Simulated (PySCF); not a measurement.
C₄H₅ClNO (doublet state).
Cartesian coordinates in Å at the GFN2-xTB level; atoms count from 1:
```xyz
12
C4H5ClNO angstrom
N      2.574   -0.192   -0.504
C      1.352   -0.223   -0.083
O      1.052   -0.997    0.863
C      0.375    0.672   -0.730
C     -0.909    0.698   -0.388
C     -1.485   -0.163    0.677
Cl    -2.760   -1.218    0.027
H      3.212   -0.832   -0.042
H      0.789    1.301   -1.503
H     -1.602    1.350   -0.904
H     -1.925    0.415    1.492
H     -0.670   -0.812    1.070
```

The hyperfine couplings belong to this conformer and change with its torsions.

Identity: `[NH]C(=O)/C=C\CCl` [radical].

Computed with PySCF, UKS B3LYP, pcH-1 on C Cl H N O, non-relativistic, mean-field spin-orbit, GIAO. One conformer (not necessarily the lowest) at the GFN2-xTB geometry, without solvent, vibrations or thermal averaging. The geometry wasn't refined by DFT: couplings that depend on bond lengths, twists or pyramidal angles can differ widely from those at the functional's own minimum. The SCF solution wasn't tested for stability.

Problem. Give the principal g shifts and their parts.

Solution. 
```
                    Δg (ppt)      1      2      3
relativistic mass correction  -0.29  -0.29  -0.29
            gauge correction   0.04   0.01   0.02
   orbital Zeeman/spin–orbit  -0.47   5.76  19.17
                       total  -0.71   5.48  18.91
```

So g = 2.00161, 2.00780, 2.02123 and g_iso = 2.01021; the tensor is rhombic: the two nearest values differ by 32 % of g3 − g1. Axes: g1 points within 8° of the N1–H8 bond.

Problem. How much does each term add to the isotropic shift?

Solution. The orbital-Zeeman/spin–orbit term 8.15, the mass correction -0.29 and the gauge correction 0.03 ppt, for a total of 7.89 ppt. The orbital-Zeeman/spin–orbit term is the largest in size. The mass correction is the same along every axis, so the anisotropy comes from the other two: their spans along these axes are 0.03 (gauge) and 19.63 ppt (orbital Zeeman/spin–orbit).

Problem. What effective moment and Curie constant follow for a powder?

Solution. With the mean of g² = 4.0410 and S(S+1) = 0.75: μ_eff = √(⟨g²⟩S(S+1)) = 1.741 μB and χT = 0.12505·⟨g²⟩·S(S+1) = 0.379 cm³ K/mol (cgs; spin-Hamiltonian part alone).

Problem. What are the electron Larmor frequencies g μB B/h along the three axes at 3350 mT?

Solution. 93.8504, 94.1406, 94.7701 GHz for g1, g2 and g3, a range of 919.7 MHz.

Problem. In a frozen sample, at which fields do the three g values resonate at 9.5, 34, 94 and 263 GHz (hyperfine left aside), and which band first spreads them over more than twice a line width of 1.0 mT?

Solution. 
```tsv
band	GHz	B(g3) mT	B(g2) mT	B(g1) mT	spread mT
X	9.5	335.81	338.06	339.10	3.29
Q	34.0	1201.86	1209.89	1213.63	11.78
W	94.0	3322.78	3345.00	3355.34	32.56
J	263.0	9296.71	9358.88	9387.82	91.10
```

The spread grows in proportion to the frequency. X band is the first where it exceeds 2.0 mT.

The Mulliken spin populations are largest on O3 (+0.55), N1 (+0.43), C2 (-0.06) and C6 (+0.06).

The HOMO–LUMO gaps are 5.97 eV among the α and 2.45 eV among the β orbitals.

The SMILES draws the unpaired electron on N1; the largest computed Mulliken spin population is on O3 (0.55 against 0.43).

The PySCF run behind this (12 atoms in its input) took 68 s of wall time on one thread of Intel Xeon at 2.6 GHz, with a peak memory of 0.92 GiB. The host was shared with other jobs.
